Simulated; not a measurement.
Tb9+, 56 electrons, occupied as [Kr] 4d10 4f6 5s2 5p2. Method: Dirac Kohn-Sham, BLYP, spin-unpolarised, spherical densities, finite nucleus; open shells fill j = l - 1/2 first; Fermi nuclear charge, rms radius 5.06 fm; computed with a radial shooting solver on a logarithmic mesh with Libxc functionals.

Radial electron density D(r) = 4 pi r^2 rho(r):

```
   r/bohr * D(r) (the largest magnitude, 114, reaches the edge; | marks zero)
0.0007715 |*
 0.001013 | *
 0.001329 |  *
 0.001745 |    *
  0.00229 |       *
 0.003006 |           *
 0.003946 |               *
 0.005179 |                      *
 0.006853 |                             *
 0.008995 |                                    *
  0.01181 |                                         *
   0.0155 |                                          *
  0.02034 |                                        *
   0.0267 |                                     *
  0.03505 |                                       *
    0.046 |                                              *
  0.06038 |                                                      *
  0.07925 |                                                    *
    0.104 |                                           *
   0.1365 |                                          *
   0.1792 |                                                *
   0.2352 |                                        *
   0.3088 |                       *
   0.4053 |                     *
   0.5363 |                       *
   0.7039 |               *
   0.9239 |       *
    1.213 |   *
    1.592 |*
    2.089 *
    2.743 *
      3.6 *
```

D(r) has 4 maxima, at r = 0.0150, 0.0665, 0.184, 0.503 bohr, and minima at 0.0289, 0.121, 0.362 bohr, inside which lie 2.02, 11.17, 29.39 electrons.

Cost: the calculation behind this took 0.16 s of wall time on one thread (processor not recorded).
